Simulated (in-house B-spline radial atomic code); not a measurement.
# Cm6+: [Ar] 3d10 4s1 4p6 4d10 4f14 5s2 5p6 5d10 5f5 6s2 6p6 (with a hole in an inner shell)

All numbers are computed (Dirac-Hartree-Fock, average of configuration; Fermi nucleus of rms radius 5.81532 fm) with a radial B-spline atomic code at the basis-set limit, not measured.

Screening seen three ways: the hydrogenic charge with the same mean radius, Z_r = [3n² - l(l+1)]/(2<r>), the one with the same energy, Z_e = n√(-2ε), and Slater's rules. Values are occupation-weighted means over j. An effective charge above Z reflects the relativistic contraction of the inner shells.

```json
{"shell": "1s", "electrons": "2", "ε (eV)": "-129340", "<r> (bohr)": "0.01281", "Z_r": "117.12", "Z_e": "97.50", "Slater": "95.70"}
{"shell": "2s", "electrons": "2", "ε (eV)": "-24851", "<r> (bohr)": "0.05288", "Z_r": "113.46", "Z_e": "85.48", "Slater": "91.85"}
{"shell": "2p", "electrons": "6", "ε (eV)": "-20817", "<r> (bohr)": "0.04977", "Z_r": "100.47", "Z_e": "78.23", "Slater": "91.85"}
{"shell": "3s", "electrons": "2", "ε (eV)": "-6534.1", "<r> (bohr)": "0.1379", "Z_r": "97.89", "Z_e": "65.74", "Slater": "84.75"}
{"shell": "3p", "electrons": "6", "ε (eV)": "-5394.8", "<r> (bohr)": "0.142", "Z_r": "88.03", "Z_e": "59.74", "Slater": "84.75"}
{"shell": "3d", "electrons": "10", "ε (eV)": "-4272.6", "<r> (bohr)": "0.1312", "Z_r": "80.04", "Z_e": "53.16", "Slater": "74.85"}
{"shell": "4s", "electrons": "1", "ε (eV)": "-1837", "<r> (bohr)": "0.2987", "Z_r": "80.36", "Z_e": "46.48", "Slater": "68.60"}
{"shell": "4p", "electrons": "6", "ε (eV)": "-1443.3", "<r> (bohr)": "0.3194", "Z_r": "72.02", "Z_e": "41.20", "Slater": "68.60"}
{"shell": "4d", "electrons": "10", "ε (eV)": "-1023.8", "<r> (bohr)": "0.3323", "Z_r": "63.19", "Z_e": "34.70", "Slater": "57.85"}
{"shell": "4f", "electrons": "14", "ε (eV)": "-613.37", "<r> (bohr)": "0.324", "Z_r": "55.55", "Z_e": "26.86", "Slater": "46.45"}
{"shell": "5s", "electrons": "2", "ε (eV)": "-498.59", "<r> (bohr)": "0.6107", "Z_r": "61.41", "Z_e": "30.27", "Slater": "39.20"}
{"shell": "5p", "electrons": "6", "ε (eV)": "-371.49", "<r> (bohr)": "0.6798", "Z_r": "53.69", "Z_e": "26.13", "Slater": "39.20"}
{"shell": "5d", "electrons": "10", "ε (eV)": "-222.25", "<r> (bohr)": "0.7866", "Z_r": "43.86", "Z_e": "20.21", "Slater": "25.85"}
{"shell": "6s", "electrons": "2", "ε (eV)": "-140.24", "<r> (bohr)": "1.29", "Z_r": "41.87", "Z_e": "19.26", "Slater": "15.00"}
{"shell": "6p", "electrons": "6", "ε (eV)": "-102.02", "<r> (bohr)": "1.499", "Z_r": "35.37", "Z_e": "16.43", "Slater": "15.00"}
{"shell": "5f", "electrons": "5", "ε (eV)": "-92.243", "<r> (bohr)": "1.031", "Z_r": "30.54", "Z_e": "13.02", "Slater": "17.60"}
```

The least bound orbital is 5f7/2 at -91.48 eV, while the most diffuse is 6p3/2 (<r> = 1.555 bohr against 1.039 bohr): energy order and size order differ. The part-filled 4s shell lies below the filled 6p shell in orbital energy.

Spin-orbit splittings of the orbital energies (j = l + 1/2 above j = l - 1/2 when positive): 2p 4746 eV, 3p 1117 eV, 3d 219.5 eV, 4p 302.9 eV, 4d 55.54 eV, 4f 14.92 eV, 5p 77.17 eV, 5d 12.1 eV, 6p 16.44 eV, 5f 1.776 eV.

For the 1s electron the small component carries 14.1 % of the norm, the zero-frequency Breit interaction raises the level by 593 eV, self-energy by 417.3 eV, and vacuum polarisation lowers it by 111 eV.

Time and hardware: the run behind this needed 1.7 s of wall time on one thread (processor not recorded).
